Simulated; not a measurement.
The numbers below are computed, except where a source is named.
Species: Rg I. Configuration: [Rn] 5f14 6d10 7s1 (a chosen configuration; the ground configuration is not known). Level of theory: scalar-relativistic Kohn-Sham, SCAN, spin-polarised, spherical densities, finite nucleus; open shells are filled with parallel spins first (spin-orbit coupling, left out, can overturn this in heavy ions); meta-GGA in the generalised Kohn-Sham scheme; Fermi nuclear charge, rms radius 6.05 fm (estimated from 0.836 A^(1/3) + 0.57 fm) (a radial shooting solver on a logarithmic mesh with Libxc functionals).

Radial electron density D(r) = 4 pi r^2 rho(r):

```
   r/bohr * D(r) (the largest magnitude, 232, reaches the edge; | marks zero)
0.0004509 |      *
0.0005292 |       *
 0.000616 |        *
0.0007229 |          *
0.0008416 |            *
0.0009876 |              *
  0.00115 |                *
 0.001349 |                   *
 0.001571 |                      *
 0.001843 |                         *
 0.002146 |                            *
 0.002518 |                               *
 0.002932 |                                  *
  0.00344 |                                     *
 0.004005 |                                       *
   0.0047 |                                        *
 0.005471 |                                        *
 0.006421 |                                        *
 0.007475 |                                      *
 0.008772 |                                     *
  0.01021 |                                   *
  0.01198 |                                  *
  0.01395 |                                  *
  0.01637 |                                     *
  0.01906 |                                         *
  0.02237 |                                               *
  0.02604 |                                                   *
  0.03056 |                                                      *
  0.03557 |                                                     *
  0.04174 |                                                 *
   0.0486 |                                            *
  0.05703 |                                          *
  0.06639 |                                             *
  0.07791 |                                                   *
   0.0907 |                                                      *
   0.1064 |                                                   *
   0.1239 |                                           *
   0.1454 |                                     *
   0.1693 |                                     *
   0.1986 |                                         *
   0.2313 |                                         *
   0.2714 |                                 *
   0.3159 |                       *
   0.3708 |                 *
   0.4316 |                *
   0.5065 |                 *
   0.5897 |               *
    0.692 |           *
   0.8056 |        *
   0.9453 |      *
    1.101 |    *
    1.291 |   *
    1.503 |  *
    1.764 | *
    2.054 |*
     2.41 |*
    2.806 *
    3.293 *
    3.834 *
    4.499 *
    5.237 *
    6.146 *
    7.155 *
    8.396 *
```

D(r) has 5 maxima, at r = 0.00538, 0.0315, 0.0914, 0.217, 0.498 bohr, and minima at 0.0125, 0.0561, 0.156, 0.411 bohr, inside which lie 1.78, 10.53, 30.22, 62.73 electrons.

The run behind this took 0.5 s of wall time on one thread (processor not recorded).
